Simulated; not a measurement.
Reactions of C₂H₇FGaN (`[CH3][GaH][NH]CF`).

Program: an electronic-structure code. Geometries: PBE0-D4/def2-TZVP. ΔE: electronic, gas phase. CCSD(T)/CBS adds triple-zeta CCSD(T) − MP2 to the extrapolated MP2 energy (def2 sets, frozen cores). This one scheme is used for every species, atoms too. Functionals use def2-TZVPP. Open shells (•) are unrestricted, without spin–orbit coupling. Spin–orbit coupling would lower the free atoms: a little for C, F; clearly for Ga. Bonds to Ga are less sure, by a few kJ/mol each and by 10 to 20 or more in all where they break to atoms, as the def2 sets lack core-valence functions. Scalar relativity is left out up to krypton. Each species was taken in one conformer, which may not be the lowest.

```csv
reaction,PBE0-D4 (kJ/mol),CCSD(T)/CBS(def2) (kJ/mol)
`[CH3][GaH][NH]CF` + `N=C[SiH3]` → `[CH3][GaH]/[N]=C\[SiH3]` + `NCF`,13,21
`[CH3][GaH][NH]CF` → 2 C• + F• + Ga• + 7 H• + N•,4187,4195
`[CH3][GaH][NH]CF` + NH₃ → `[CH3][GaH][NH2]` + `NCF`,-1,1
`[CH3][GaH][NH]CF` + `SS` → `[CH3][GaH][S]S` + `NCF`,-56,-47
```

Largest T1 diagnostic: 0.015, for `[CH3][GaH]/[N]=C\[SiH3]`.

Wall-clock times of runs on species here: PBE0-D4/def2-TZVP vibrational analysis (5 runs), 7.5 s to 2.1 min each. They ran on 2 threads of AMD EPYC 7R13 or Arm Neoverse V2 (where recorded). Some shared hosts; development build.
